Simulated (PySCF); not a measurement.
Compound: C4H4Cl3 (doublet state).
Cartesian coordinates in Å at the GFN2-xTB level; atoms count from 1:
```
atom  x, y, z in Å
Cl1    2.617    0.118   -1.036
C2     1.465    0.331    0.206
Cl3    2.077    0.773    1.736
C4     0.196   -0.361    0.122
Cl5    0.323   -2.117    0.562
C6    -1.090    0.310    0.496
C7    -0.809   -0.031   -0.938
H8    -1.037    1.341    0.807
H9    -1.823   -0.277    1.026
H10   -1.351   -0.849   -1.383
H11   -0.562    0.764   -1.624
```

The hyperfine couplings belong to this conformer and change with its torsions.

Identity: `Cl[C](C1(CC1)Cl)Cl` [radical].

Method: UKS B3LYP, pcH-1 on C Cl H, non-relativistic, mean-field spin-orbit, GIAO in PySCF 2.14.0. One conformer (not necessarily the lowest) at the GFN2-xTB geometry, without solvent, vibrations or thermal averaging. Couplings are sensitive to structure, and on GFN2-xTB geometries they can be far from those on DFT ones. The SCF solution wasn't tested for stability.

Problem. Give the principal g shifts and their parts.

Solution. 
```tsv
Δg (ppt)	1	2	3
relativistic mass correction	-0.22	-0.22	-0.22
gauge correction	0.00	0.03	0.04
orbital Zeeman/spin–orbit	-0.57	10.18	13.53
total	-0.80	10.00	13.35
```

So g = 2.00152, 2.01232, 2.01567 and g_iso = 2.00984; the tensor is rhombic: the two nearest values differ by 24 % of g3 − g1. Axes: g3 points within 15° of the C2–C4 bond.

Problem. What effective moment and Curie constant follow for a powder?

Solution. With the mean of g² = 4.0395 and S(S+1) = 0.75: μ_eff = √(⟨g²⟩S(S+1)) = 1.741 μB and χT = 0.12505·⟨g²⟩·S(S+1) = 0.379 cm³ K/mol (cgs; spin-Hamiltonian part alone).

Problem. How much does each term add to the isotropic shift?

Solution. The orbital-Zeeman/spin–orbit term 7.72, the mass correction -0.22 and the gauge correction 0.02 ppt, for a total of 7.52 ppt. The orbital-Zeeman/spin–orbit term is the largest in size. The mass correction is the same along every axis, so the anisotropy comes from the other two: their spans along these axes are 0.04 (gauge) and 14.11 ppt (orbital Zeeman/spin–orbit).

Problem. At 9.579 GHz, how far is the centre of the isotropic spectrum from where a free electron (g = 2.002319) resonates?

Solution. B = hν/(g μB) with μB/h = 13.99624 MHz/mT gives 341.80 mT for the free electron and 340.52 mT at g_iso, 1.28 mT lower.

Problem. In a frozen sample, at which fields do the three g values resonate at 9.5, 34, 94 and 263 GHz (hyperfine left aside), and which band first spreads them over more than twice a line width of 1.0 mT?

Solution. 
| band | GHz | B(g3) mT | B(g2) mT | B(g1) mT | spread mT |
| --- | --- | --- | --- | --- | --- |
| X | 9.5 | 336.74 | 337.30 | 339.12 | 2.38 |
| Q | 34.0 | 1205.17 | 1207.18 | 1213.69 | 8.52 |
| W | 94.0 | 3331.93 | 3337.49 | 3355.49 | 23.55 |
| J | 263.0 | 9322.33 | 9337.88 | 9388.23 | 65.90 |

The spread grows in proportion to the frequency. X band is the first where it exceeds 2.0 mT.

The largest Mulliken spin populations are on C2 (+0.77), Cl5 (+0.09), Cl3 (+0.09) and Cl1 (+0.09). C2 is the only atom above +0.15. The angles at C2 add up to 354.9°, so it is nearly planar.

The HOMO–LUMO gaps are 6.02 eV among the α and 4.89 eV among the β orbitals.

Cost: the PySCF run behind this (11 atoms in its input) took 58 s (wall time) on one thread of Intel Xeon Platinum 8375C, with a peak memory of 0.96 GiB. The host was shared, so the time is rough.
